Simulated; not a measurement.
All-electron atom: Ac III in [Rn] 7s1 (the NIST ground configuration). Calculated with a radial shooting solver on a logarithmic mesh with Libxc functionals: scalar-relativistic Kohn-Sham, r2SCAN, spin-polarised, spherical densities, finite nucleus; open shells are filled with parallel spins first (spin-orbit coupling, left out, can overturn this in heavy ions); meta-GGA in the generalised Kohn-Sham scheme; Fermi nuclear charge, rms radius 5.6697 fm.

X-ray form factor f0, the Fourier transform of the density (f0(0) = 87):

| sin(theta)/lambda (1/angstrom) | f0 (electrons) |
|---|---|
| 0.05 | 85.796 |
| 0.1 | 82.695 |
| 0.15 | 78.668 |
| 0.2 | 74.411 |
| 0.25 | 70.256 |
| 0.3 | 66.356 |
| 0.4 | 59.484 |
| 0.5 | 53.646 |
| 0.6 | 48.545 |
| 0.8 | 40.179 |
| 1 | 33.850 |
| 1.25 | 27.736 |
| 1.5 | 22.936 |
| 2 | 16.777 |

Timing: the calculation behind this took 0.38 s (wall time) on one thread of Arm Neoverse N1. The host was shared with other jobs.
